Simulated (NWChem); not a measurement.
```json
[
 {"": "A", "SMILES": "N1=C[Si@@H]([SiH2]1)N", "formula": "CH6N2Si2", "geometry optimised at": "PBE0/def2-SVP"},
 {"": "B", "SMILES": "NC[SiH](F)F", "formula": "CH5F2NSi", "geometry optimised at": "PBE0/def2-SVP"},
 {"": "C", "SMILES": "C[Si]C", "formula": "C2H6Si, singlet", "geometry optimised at": "PBE0/def2-SVP"},
 {"": "D", "SMILES": "CC(F)(F)Cl", "formula": "C2H3ClF2", "geometry optimised at": "PBE-D3(BJ)/def2-SVP"}
]
```

**Question.** Rank by vertical ionisation energy (ΔSCF), lowest first, as NWChem gives it at B3LYP/6-31+G*. Flexible species stand in one conformer each, which need not be the lowest.

**Answer.** C (8.16 eV), A (8.49 eV), B (9.47 eV), D (11.99 eV)
